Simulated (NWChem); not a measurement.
# C2H6BF3O; SMILES of its parts COC.B(F)(F)F

```xyz
13

B      0.0200     0.8428     0.0000
F      1.3774     0.8472     0.0000
F     -0.5586     1.2614     1.1479
F     -0.5586     1.2614    -1.1479
C     -0.0074    -1.5037     1.1981
O     -0.3448    -0.8128     0.0000
C     -0.0074    -1.5037    -1.1981
H      1.0814    -1.6582     1.2570
H     -0.3441    -0.8724     2.0267
H     -0.5348    -2.4681     1.2143
H     -0.5348    -2.4681    -1.2143
H      1.0814    -1.6582    -1.2570
H     -0.3441    -0.8724    -2.0267
```
Atoms are numbered in this order, from 1.

Program: NWChem. Medium grid unless said otherwise, to which SCAN and Minnesota functionals are sensitive. Structure relaxed at the PBE0/def2-SVP level. Total energies of different functionals are on different scales.

```json
[
 {"level": "B3LYP/def2-SVP", "energy (Ha)": "-479.2479", "highest occupied level (eV)": "-9.20", "orbital gap (eV)": "10.12", "dipole (D)": "5.35", "relative time": "1"},
 {"level": "PBE/def2-SVP", "energy (Ha)": "-478.7218", "highest occupied level (eV)": "-7.71", "orbital gap (eV)": "8.04", "dipole (D)": "5.19", "relative time": "2"},
 {"level": "KT2/def2-SVP", "energy (Ha)": "-485.9479", "highest occupied level (eV)": "-7.88", "orbital gap (eV)": "8.10", "dipole (D)": "5.20", "relative time": "1"},
 {"level": "MN15-L/def2-SVP", "energy (Ha)": "-478.7523", "highest occupied level (eV)": "-8.49", "orbital gap (eV)": "9.35", "dipole (D)": "5.32", "relative time": "1"},
 {"level": "r2SCAN/def2-SVP", "energy (Ha)": "-479.0115", "highest occupied level (eV)": "-8.16", "orbital gap (eV)": "9.03", "dipole (D)": "5.35", "relative time": "2"},
 {"level": "TPSSh/def2-SVP", "energy (Ha)": "-479.2442", "highest occupied level (eV)": "-8.57", "orbital gap (eV)": "9.57", "dipole (D)": "5.34", "relative time": "2"},
 {"level": "Hartree-Fock/def2-SVP", "energy (Ha)": "-476.9093", "highest occupied level (eV)": "-13.83", "orbital gap (eV)": "18.08", "dipole (D)": "5.72", "relative time": "1"},
 {"level": "LC-BLYP (range parameter 0.33 per bohr)/def2-SVP", "energy (Ha)": "-478.3566", "highest occupied level (eV)": "-11.70", "orbital gap (eV)": "14.64", "dipole (D)": "5.38", "relative time": "6"},
 {"level": "PBE0/def2-SVP", "energy (Ha)": "-478.7484", "highest occupied level (eV)": "-9.50", "orbital gap (eV)": "10.75", "dipole (D)": "5.40", "relative time": "1"}
]
```

The last column is a rough cost ratio, cheapest run = 1.
